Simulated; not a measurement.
The gradient vanishes at this geometry of CH5FSi2 (point group C1).

```xyz
9

Si    -0.1773     0.5093     0.5570
Si     1.9453     0.3648    -0.0460
F      2.6495    -1.0793    -0.2964
C     -1.5071    -0.5591    -0.2620
H     -0.5139     1.9734     0.4706
H      2.9480     1.2035     0.6896
H     -1.1518    -1.5900    -0.3896
H     -2.3998    -0.5833     0.3804
H     -1.8009    -0.1568    -1.2410
```
Charge 0, spin multiplicity 1.

**Question.** Is this stationary point a minimum or a saddle point for PBE/def2-TZVP, restricted as run? Give the evidence from the Hessian.

**Answer.** Minimum. Harmonic wavenumbers (cm⁻¹): 84, 115, 167, 209, 381, 416, 476, 612, 692, 726, 788, 839 (the lowest ones). Another start of this set ends 3.00 kcal/mol lower at this level (F[SiH2]C=[SiH2]; C1).
